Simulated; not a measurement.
Reactions of C$_{2}$H$_{5}$F$_{3}$Si, SMILES `CC(F)(F)[SiH2]F`.

Program: an electronic-structure code. Geometries: PBE0-D4/def2-TZVP. ΔE: electronic, gas phase. CCSD(T)/CBS adds triple-zeta CCSD(T) − MP2 to the extrapolated MP2 energy (def2 sets, frozen cores). This one scheme is used for every species. Functionals use def2-TZVPP. def2 core potentials past Kr. For Ge, Sb outer-core shells are correlated without core-valence functions, which leaves a few kJ/mol of doubt a bond. Scalar relativity is left out up to krypton. One conformer a species, not always the lowest.

```json
{"reaction": "`CC(F)(F)[SiH2]F` + `BC(=C)S` → `BC(=C)S[SiH2]F` + `CC(F)F`", "B2PLYP (kJ/mol)": "-92", "HF/CBS(def2) (kJ/mol)": "-96", "CCSD/CBS(def2) (kJ/mol)": "-93"}
{"reaction": "`CC(F)(F)[SiH2]F` + `OC(F)[O][GeH3]` → `OC(F)O[SiH2]F` + `C[C](F)(F)[GeH3]`", "B2PLYP (kJ/mol)": "-69", "HF/CBS(def2) (kJ/mol)": "-71", "CCSD/CBS(def2) (kJ/mol)": "-73"}
{"reaction": "`CC(F)(F)[SiH2]F` → `CC(F)F` + `F[SiH]`", "B2PLYP (kJ/mol)": "162", "HF/CBS(def2) (kJ/mol)": "150", "CCSD/CBS(def2) (kJ/mol)": "167"}
{"reaction": "`CC(F)(F)[SiH2]F` + `C[SiH2]SCF` → `C[SiH2]S[SiH2]F` + `CC(F)(F)CF`", "B2PLYP (kJ/mol)": "-129", "HF/CBS(def2) (kJ/mol)": "-143", "CCSD/CBS(def2) (kJ/mol)": "-135"}
{"reaction": "`CC(F)(F)[SiH2]F` + `N[SiH2]CF` → `N[SiH2][SiH2]F` + `CC(F)(F)CF`", "B2PLYP (kJ/mol)": "-16", "HF/CBS(def2) (kJ/mol)": "-24", "CCSD/CBS(def2) (kJ/mol)": "-19"}
{"reaction": "`CC(F)(F)[SiH2]F` + `OB[SiH3]` → `OB[SiH2][SiH2]F` + `CC(F)F`", "B2PLYP (kJ/mol)": "-35", "HF/CBS(def2) (kJ/mol)": "-29", "CCSD/CBS(def2) (kJ/mol)": "-35"}
{"reaction": "`CC(F)(F)[SiH2]F` + H₂ → `CC(F)F` + `F[SiH3]`", "B2PLYP (kJ/mol)": "-58", "HF/CBS(def2) (kJ/mol)": "-86", "CCSD/CBS(def2) (kJ/mol)": "-57"}
{"reaction": "`CC(F)(F)[SiH2]F` + H₂ → `CC(F)[SiH2]F` + H–F", "B2PLYP (kJ/mol)": "-64", "HF/CBS(def2) (kJ/mol)": "-70", "CCSD/CBS(def2) (kJ/mol)": "-74"}
{"reaction": "`CC(F)(F)[SiH2]F` + `[SbH3]` → `F[SiH2][SbH2]` + `CC(F)F`", "B2PLYP (kJ/mol)": "-59", "HF/CBS(def2) (kJ/mol)": "-63", "CCSD/CBS(def2) (kJ/mol)": "-63"}
{"reaction": "`CC(F)(F)[SiH2]F` + H₂O → `O[SiH2]F` + `CC(F)F`", "B2PLYP (kJ/mol)": "-152", "HF/CBS(def2) (kJ/mol)": "-173", "CCSD/CBS(def2) (kJ/mol)": "-147"}
```

Problem. Give the CCSD(T)/CBS values in the same order. (An estimate is asked.)

Solution. The program gave: -94, -72, 170, -134, -18, -36, -51, -71, -62, -143 kJ/mol.

Largest T1 diagnostic: 0.015, for `F[SiH]`.

Wall-clock times of runs on species here (2 to 12 atoms): PBE0-D4/def2-TZVPP single point (23 runs), 0.05 to 4.5 s each; PBE0-D4/def2-TZVP relaxation (23 runs), 0.15 to 70 s each; PBE0-D4/def2-TZVP vibrational analysis (15 runs), 0.15 s to 2.8 min each; CCSD(T)/def2-TZVPP single point (23 runs), 0.1 s to 5.6 min each. They ran on 2 to 4 threads of various Arm Neoverse and Intel Xeon processors (where recorded). Some hosts were shared, and the program was a development build.
